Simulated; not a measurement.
Problem. Species: the mendelevium ion Md2+. Configuration: [Rn] 5f13 (the NIST ground configuration). Method: scalar-relativistic Kohn-Sham, PBEsol, spin-polarised, spherical densities, finite nucleus; open shells are filled with parallel spins first (spin-orbit coupling, left out, can overturn this in heavy ions); Fermi nuclear charge, rms radius 5.89 fm (estimated from 0.836 A^(1/3) + 0.57 fm); hard spherical wall at 6 bohr; computed with a radial shooting solver on a logarithmic mesh with Libxc functionals. Some entries of the table are withheld. Estimate them.

orbital  occ.  eigenvalue (eV)  r(max) (bohr)
1s down     1        -146179.1       0.006778
1s up       1        -146179.1       0.006778
2s up       1        -28375.82        0.04155
2s down     1        -28375.81        0.04155
2p up       3        -22708.87        0.03660
2p down     3        -22708.86        0.03660
3s up       1        -7380.575         0.1185
3s down     1        -7380.429         0.1185
3p up       3        -5840.144         0.1237
3p down     3        -5839.988         0.1237
3d up       5        -4690.836         0.1016
3d down     5        -4690.711         0.1016
4s up       1        -1986.733         0.2627
4s down     1        -1986.635         0.2627
4p up       3        -1485.510         0.2855
4p down     3        -1485.425         0.2855
4d up       5        -1047.664         0.2879
4d down     5        -1047.569         0.2879
4f up       7        -607.5870         0.2457
4f down     7        -607.4430         0.2457
5s up       1        -468.6703         0.5331
5s down     1        -468.2401         0.5330
5p up       3        -307.2609         0.5982
5p down     3        -306.7247         0.5980
5d up       5        -156.6544         0.6661
5d down     5        -156.0476         0.6659
6s up       1         -77.0368          1.118
6s down     1         -76.5285          1.118
6p up       3         -40.4387          1.372
6p down     3         -40.0904          1.374
5f up       7              (1)         0.8046
5f down     6              (2)         0.8046
7s up       0         -15.4028          2.784
7s down     0         -15.3213          2.792
6d up       0         -12.7629          2.058
6d down     0         -12.6296          2.070
7p up       0          -8.1614          3.511
7p down     0          -8.0976          3.518

Solution. 
(1) 5f up eigenvalue (eV): -20.6091
(2) 5f down eigenvalue (eV): -20.0430

The calculation behind this took 0.45 s of wall time on one thread (processor not recorded).
